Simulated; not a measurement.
## Two structures, one formula

The two ends of one reaction step of C$_{3}$H$_{8}$AlN, closed shell (PBE0-D4/def2-TZVP).

A:

Al1  (-1.224, -2.239, 0.846)
C2  (0.054, 1.553, 0.657)
H3  (-2.702, -2.509, 0.350)
H4  (-0.421, -3.204, 1.810)
N5  (-0.432, -0.790, 0.299)
C6  (0.137, 0.251, -0.095)
C7  (0.958, 0.297, -1.357)
H8  (-0.556, 1.442, 1.552)
H9  (-0.374, 2.332, 0.019)
H10  (1.056, 1.893, 0.938)
H11  (1.981, 0.616, -1.132)
H12  (0.544, 1.036, -2.050)
H13  (0.980, -0.678, -1.838)
(Å)

B:

Al1  (-1.044, -0.889, 1.205)
C2  (-1.065, 0.864, 2.110)
H3  (-2.373, -1.351, 0.434)
H4  (-0.141, -2.051, 1.842)
N5  (0.112, -0.468, -0.416)
C6  (0.764, -0.232, -1.325)
C7  (1.587, 0.062, -2.472)
H8  (-1.659, 0.814, 3.029)
H9  (-1.510, 1.648, 1.488)
H10  (-0.062, 1.195, 2.399)
H11  (2.549, 0.459, -2.143)
H12  (1.090, 0.800, -3.103)
H13  (1.753, -0.851, -3.047)
(Å)

Basis: def2-TZVPP; cores frozen in the correlated methods. B3LYP uses VWN-RPA correlation.

(1) Which structure is lower at CCSD(T), and by how much? (Judge from chemistry; the value comes from the calculation.)

T1 diagnostic: at most 0.014.

## Answers

(1) Computed: A, by 4.05 kcal/mol (electronic energy, against the other). By their contacts, A is C₃H₈AlN ([CH3][C]([CH3])[N][AlH2]) and B is C₃H₈AlN ([CH3][C][N][AlH2][CH3]).

All methods give the same order:

```json
{"method": "SPW92", "E(B) − E(A) (kcal/mol)": "14.08"}
{"method": "PBE-D4", "E(B) − E(A) (kcal/mol)": "8.37"}
{"method": "BLYP-D4", "E(B) − E(A) (kcal/mol)": "6.27"}
{"method": "r2SCAN-D4", "E(B) − E(A) (kcal/mol)": "7.47"}
{"method": "B97M-V", "E(B) − E(A) (kcal/mol)": "6.68"}
{"method": "PBE0-D4", "E(B) − E(A) (kcal/mol)": "9.07"}
{"method": "B3LYP-D4", "E(B) − E(A) (kcal/mol)": "7.02"}
{"method": "r2SCAN0-D4", "E(B) − E(A) (kcal/mol)": "8.35"}
{"method": "BHLYP-D4", "E(B) − E(A) (kcal/mol)": "7.46"}
{"method": "CAM-B3LYP-D4", "E(B) − E(A) (kcal/mol)": "7.66"}
{"method": "wB97X-V", "E(B) − E(A) (kcal/mol)": "7.32"}
{"method": "wB97M-V", "E(B) − E(A) (kcal/mol)": "6.20"}
{"method": "B2PLYP", "E(B) − E(A) (kcal/mol)": "4.55"}
{"method": "PBE-QIDH", "E(B) − E(A) (kcal/mol)": "7.02"}
{"method": "RPA on PBE", "E(B) − E(A) (kcal/mol)": "4.85"}
{"method": "HF", "E(B) − E(A) (kcal/mol)": "2.63"}
{"method": "MP2", "E(B) − E(A) (kcal/mol)": "3.19"}
{"method": "CCSD", "E(B) − E(A) (kcal/mol)": "3.82"}
{"method": "CCSD(T)", "E(B) − E(A) (kcal/mol)": "4.05"}
```

Labels in which every atom is bracketed show which atoms are joined, not bond orders.

For scale, one of the runs: CCSD(T)/def2-TZVPP, 278 basis functions, launched by `dft run in.yaml --threads 8 --pin off --events-out ev --progress --plain --max-ram 19148MiB`. Hardware: 8 CPU threads of an Intel Xeon Platinum 8488C, shared host. Wall time 56 s; peak host memory 7.7 GiB.
